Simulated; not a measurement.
Calculated with an electronic-structure code (gas phase, PBE0-D4/def2-TZVP geometries, no zero-point term in ΔE). CBS: MP2 limit from def2 TZ/QZ plus the TZ coupled-cluster correction, frozen cores. One conformer a species, not always the lowest.

Consider the formal exchange of groups at the Si–C bond: `O[SiH](Cl)C#C[SiH](Cl)Cl` + `C=C[SiH2]O` → `C=C[Si@H](O)[Si@@H](O)Cl` + `C#C[SiH](Cl)Cl`.

```tsv
species	CCSD/CBS(def2) energy (Eh)
`O[SiH](Cl)C#C[SiH](Cl)Cl`	-2110.69107
`C=C[SiH2]O`	-443.96242
`C=C[Si@H](O)[Si@@H](O)Cl`	-1268.68331
`C#C[SiH](Cl)Cl`	-1285.95057
```

Work out ΔE.

ΔE = (-1268.68331) + (-1285.95057) − (-2110.69107) − (-443.96242) = 0.01961 Eh = +51.5 kJ/mol. CCSD(T)/CBS gives +50.7 kJ/mol.

Largest T1 diagnostic among the species: 0.012.

From PBE to PBE0 (25 % exact exchange), in def2-TZVPP and without D4, ΔE moves by +3.9 kJ/mol. In def2-TZVPP, CCSD(T) changes the Hartree–Fock value by −12.3 kJ/mol (the triples alone add −0.8 kJ/mol) and MP2 changes it by −4.7 kJ/mol.

Wall-clock times of runs on species here: PBE0-D4/def2-TZVP vibrational analysis (3 runs), 98 s to 4.8 min each. They ran on 2 to 3 threads (processor not recorded), plus one NVIDIA H100 GPU for one of the runs. Some shared GPUs; development build.
